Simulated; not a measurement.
**Question.** Name a neutral molecule of C, O and H with HOMO energy (PBE/def2-TZVPP) between -6.45 and -6.15 eV and vertical ionisation energy (CCSD(T)/CBS(def2)) between 10.50 and 10.80 eV (PBE0-D4/def2-TZVP geometry).

**Answer.** `CCC(C)C(=O)O` (-6.23 eV, 10.51 eV); `COC(OC)OC` (-6.19 eV, 10.56 eV). Other molecules can fit too; these were computed, each in one conformer that needn't be the lowest.

Wall times of runs on species here: PBE0-D4/def2-TZVP relaxation (2 runs), 15 to 29 s each. They ran on one NVIDIA H100 GPU, with 2 threads of AMD EPYC 7R13. Shared hosts and GPUs; development build.
